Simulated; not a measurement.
The uranium ion U+, configuration [Rn] 5f3 7s2.

All-electron calculation, Dirac Kohn-Sham, PBEsol, spin-unpolarised, spherical densities, point nucleus; open shells fill j = l - 1/2 first. Program: a radial shooting solver on a logarithmic mesh with Libxc functionals.

Energy parts (eV):
part                       energy
total                  -763982.03
kinetic                 937568.80
electron-nucleus      -1973055.85
Hartree                 284335.42
exchange-correlation    -12830.40

Orbitals (lengths in bohr, moments of r in powers of bohr; r(max) is where P^2 peaks):
| orbital | occ. | eigenvalue (eV) | <1/r> | r(max) | <r> | small-component weight |
|---|---|---|---|---|---|---|
| 1s1/2 | 2 | -115805.1 | 123.0 | 0.008112 | 0.01364 | 1.28e-01 |
| 2s1/2 | 2 | -21632.71 | 31.08 | 0.04853 | 0.05650 | 3.01e-02 |
| 2p1/2 | 2 | -20855.75 | 30.96 | 0.03464 | 0.04577 | 3.02e-02 |
| 2p3/2 | 4 | -17027.88 | 22.78 | 0.04358 | 0.05600 | 2.55e-02 |
| 3s1/2 | 2 | -5465.268 | 11.30 | 0.1370 | 0.1471 | 1.03e-02 |
| 3p1/2 | 2 | -5113.186 | 11.19 | 0.1268 | 0.1383 | 1.03e-02 |
| 3p3/2 | 4 | -4231.229 | 9.028 | 0.1446 | 0.1567 | 8.89e-03 |
| 3d3/2 | 4 | -3675.519 | 8.933 | 0.1112 | 0.1351 | 8.78e-03 |
| 3d5/2 | 6 | -3496.645 | 8.497 | 0.1159 | 0.1405 | 8.44e-03 |
| 4s1/2 | 2 | -1397.177 | 4.841 | 0.3049 | 0.3200 | 3.74e-03 |
| 4p1/2 | 2 | -1238.827 | 4.726 | 0.3009 | 0.3184 | 3.64e-03 |
| 4p3/2 | 4 | -1008.808 | 3.981 | 0.3355 | 0.3550 | 3.11e-03 |
| 4d3/2 | 4 | -757.1509 | 3.802 | 0.3232 | 0.3517 | 2.90e-03 |
| 4d5/2 | 6 | -714.8724 | 3.649 | 0.3332 | 0.3627 | 2.77e-03 |
| 4f5/2 | 6 | -384.0938 | 3.382 | 0.2834 | 0.3521 | 2.43e-03 |
| 4f7/2 | 8 | -373.0807 | 3.324 | 0.2877 | 0.3575 | 2.38e-03 |
| 5s1/2 | 2 | -315.7679 | 2.146 | 0.6340 | 0.6676 | 1.20e-03 |
| 5p1/2 | 2 | -254.3762 | 2.033 | 0.6526 | 0.6949 | 1.11e-03 |
| 5p3/2 | 4 | -199.9049 | 1.757 | 0.7248 | 0.7744 | 9.24e-04 |
| 5d3/2 | 4 | -110.3237 | 1.533 | 0.7842 | 0.8688 | 7.31e-04 |
| 5d5/2 | 6 | -102.2647 | 1.476 | 0.8080 | 0.8971 | 6.91e-04 |
| 5f5/2 | 3 | -10.8603 | 0.9277 | 1.055 | 1.449 | 2.98e-04 |
| 5f7/2 | 0 | -10.0193 | 0.9019 | 1.076 | 1.494 | 2.83e-04 |
| 6s1/2 | 2 | -54.9300 | 0.9049 | 1.351 | 1.473 | 2.92e-04 |
| 6p1/2 | 2 | -37.1953 | 0.8008 | 1.475 | 1.645 | 2.33e-04 |
| 6p3/2 | 4 | -28.2168 | 0.6868 | 1.669 | 1.879 | 1.79e-04 |
| 7s1/2 | 2 | -9.9410 | 0.3415 | 3.304 | 3.685 | 4.69e-05 |

The highest occupied level is 7s1/2 at -9.941 eV. The configuration is held as typed, so some empty levels lie below it. Summed over all electrons, <r^2> = 83.66 bohr^2, which gives a Langevin (diamagnetic) susceptibility term of -66.3 x 10^-6 cm^3/mol.

Run time: the run behind this took 0.25 s of wall time on one thread (processor not recorded).
